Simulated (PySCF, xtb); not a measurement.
Se(F)(SMe) (CH₃FSSe), SMILES CS[Se]F. The values are those of a single conformer.

Harmonic wavenumbers (cm⁻¹) from GFN2-xTB in xtb at its own minimum, in rising order: 95, 103, 179, 203, 400, 456, 688, 933, 934, 1309, 1434, 1441, 3041, 3053, 3067.

What does PBE-D3(BJ)/def2-SVP run with PySCF 2.14.0 give at its own minimum? (An estimate is asked for; the answer gives what the named calculation found.)

106, 117, 195, 222, 413, 587, 660, 914, 919, 1261, 1380, 1395, 2982, 3095, 3115. Paired by order, the mean absolute difference is 38 cm⁻¹ and the zero-point energies are 24.8 and 24.8 kcal/mol.
